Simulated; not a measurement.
Ideal-gas functions of `N[SiH](Cl)Cl` at 600 K and 1 bar, from a frequency run at PBE0-D4/def2-TZVP.

Molar mass 116.02 g/mol, point group C1 (symmetry number 1), electronic degeneracy 1, moments of inertia 113.524, 205.625, 293.857 u Å². Harmonic wavenumbers (cm⁻¹, unscaled): 126, 199, 247, 295, 392, 510, 575, 724, 832, 898, 916, 1575, 2286, 3601, 3698.

Use S(trans) = R[1.5 ln M + 2.5 ln T − 1.1517]; rotational temperatures θ = 24.2544 K / I; S(rot) = R[ln(√π/σ · √(T³/θAθBθC)) + 1.5]; for each mode x = 1.438777 ν̃/T, S = R[x/(eˣ − 1) − ln(1 − e⁻ˣ)] and H = RT x/(eˣ − 1); 1 cm⁻¹ = 0.0119627 kJ/mol; R = 8.31446 J/(mol·K).

**Question.** By hand: the entropy, in J/(mol·K).

**Answer.** Translation 182.7. Rotation: θ = 0.2136, 0.118, 0.0825 K, giving 122.7. Vibration, mode by mode: 18.30, 14.54, 12.79, 11.36, 9.13, 7.14, 6.27, 4.70, 3.83, 3.38, 3.26, 0.93, 0.23, 0.01, 0.01, in all 95.9. Electronic 0.0. Sum 401.3 J/(mol·K).

**Question.** By hand: H − E and G − E in kJ/mol, counted from the electronic energy.

**Answer.** Zero-point energy ½ × 16874 × 0.0119627 = 100.9; thermal vibration 29.9; translation, rotation and pV give 4 RT = 20.0. H − E = 150.8 kJ/mol, and G − E = 150.8 − 600 × 401.3/1000 = -90.0 kJ/mol.

Vibration gives 24 % of the entropy, 18.3 J/(mol·K) of it from the mode under 150 cm⁻¹: soft modes count most, and the harmonic formula is weakest for them. The sum counts one conformer and one mirror image; others add a mixing term.

Wall times of runs on this molecule (7 atoms): PBE0-D4/def2-TZVP relaxation, 29 s; PBE0-D4/def2-TZVP vibrational analysis, 90 s. They ran on 2 threads of AMD EPYC 7R13. The hosts were shared, and the program was a development build.
